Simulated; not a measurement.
BCl, SMILES `[B]Cl` (charge 0, multiplicity 3).

Z-matrix (Å, degrees):
```
B
Cl 1 1.7053
```
Charge 0, spin multiplicity 3 (an excited state; the ground state of BCl is a singlet).

Frozen-core energies in 6-31g from the program at a geometry from B3LYP-D3(BJ)/def2-TZVP; the HF reference has <S^2> = 2.01 and the T1 diagnostic is 0.019. The HF, MP2 and coupled-cluster rows use unrestricted orbitals, while full CI uses restricted open-shell orbitals. The frozen cores therefore differ slightly, and the small negative errors of CCSDT and CCSDT(Q) may reflect this as much as the methods themselves.

```csv
level,energy (Ha),error against full CI (mHa)
HF,-484.02122,75.42
MP2,-484.08248,14.16
CCSD,-484.09406,2.58
CCSD(T),-484.09621,0.44
CCSDT,-484.09676,-0.11
CCSDT(Q),-484.09671,-0.06
full CI,-484.09665,0.00
```
